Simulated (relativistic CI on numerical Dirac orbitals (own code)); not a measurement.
## One change at a time: Fr LXXXII

Base calculation: Dirac-Coulomb-Breit CI, orbitals from a KLI potential per configuration, a model potential for QED, unscaled Slater integrals.

Configuration list (outside the closed core 1s2): 2s²2p², 2s2p³, 2p⁴, 2s²2p3s, 2p³3s, 2s²2p3p, 2p³3p, 2s²2p3d, 2p³3d, 2s2p²3s, 2s2p²3p, 2s2p²3d, 2s²2p4s, 2s²2p4p, 2s²2p4d, 2s²2p4f, 2s²3s², 2s²3s3p, 2s²3s3d, 2s²2p5s, 2s²3p², 2s2p²4s, 2s²2p5p, 2s²2p5d, 2s²2p5f, 2s²2p5g, 2s2p²4p, 2s²3p3d, 2s2p²4d, 2s2p²4f, 2s2p3s², 2s²3d², 2s2p3s3p, 2s2p3s3d, 2s2p3p², 2s2p3p3d. Levels of other configurations are missing.

Variants: (1) P86 correlation estimate; (2) QED terms removed; (3) one mean potential for all configurations. Shifts of the energy above 2s²2p² ³P0, in eV, for the lowest level and the first level of each name with at least 55 % of one term (blank where a level changes its place among those of its configuration and J or its character, or is not in the variant):

| Level | Base | Δ(1) | Δ(2) | Δ(3) |
| --- | --- | --- | --- | --- |
| 2s²2p² ³P0 | 0.0 | 0.0 | 0.0 | 0.0 |
| 2s²2p² ³P1 | 3036.8 | 0.0 | -1.2 | +0.1 |
| 2s²2p² ¹D2 | 3054.4 | 0.0 | -1.2 | +0.2 |
| 2s²2p² ³P2 | 6131.5 | 0.0 | -2.0 | +0.3 |
| 2s²2p² ¹S0 | 6212.0 | 0.0 | -2.0 | +0.3 |
| 2s2p³ ³D°3 | 6488.8 | -0.1 | +29.6 | +0.5 |
| 2s2p³ ³P°0 | 6576.2 | -0.1 | +29.7 | +0.5 |
| 2s2p³ ¹D°2 | 6611.1 | -0.1 | +29.7 | +0.5 |
| 2s2p³ ³P°1 | 6617.1 | -0.1 | +29.7 | +0.5 |
| 2p⁴ ³P2 | 7035.3 | -0.2 | +61.3 | +1.0 |
| 2p⁴ ¹S0 | 7118.3 | -0.2 | +61.3 | +1.0 |
| 2p⁴ ³P1 | 10098.2 | -0.2 | +60.6 | +0.8 |
| 2p⁴ ¹D2 | 10116.0 | -0.2 | +60.6 | +0.8 |
| 2p⁴ ³P0 | 13233.2 | -0.2 | +59.5 | +0.7 |
| 2s²2p3s ³P°0 | 15388.1 | +1.3 | -5.1 | -1.2 |
| 2s²2p3s ³P°1 | 15391.9 | +1.3 | -5.2 | -1.3 |
| 2s²2p3p ³D1 | 15503.0 | +1.3 | +4.2 | -1.0 |
| 2s²2p3p ³P0 | 15569.4 | +1.3 | +4.3 | -0.8 |
| 2s2p²3s ³P0 | 15812.6 | +1.2 | +26.7 | -1.1 |
| 2s²2p3d ³F°2 | 16507.5 | +1.2 | +5.7 | -1.2 |
| 2s²2p3s ³P°2 | 18497.7 | +1.3 | -5.8 | -0.3 |
| 2s²2p3s ¹P°1 | 18509.3 | +1.3 | -5.8 | -0.4 |

At this charge energies of transitions that change n are usually good to better than 1 %, and those within a shell (Δn = 0) to a few per cent.

Ionisation energy from the two ground configurations alone: base 27059.3 eV; QED terms removed 27065.1 eV. The NIST ASD value (theoretical) is 27060 eV.

LS names give the leading component of a level, which can be under half, so a name can repeat, a term be missing and a line seem to break the LS rules.

Cost: 4 timed runs behind this took 1.4 to 6.2 s of wall time each, on one thread (processor not recorded).
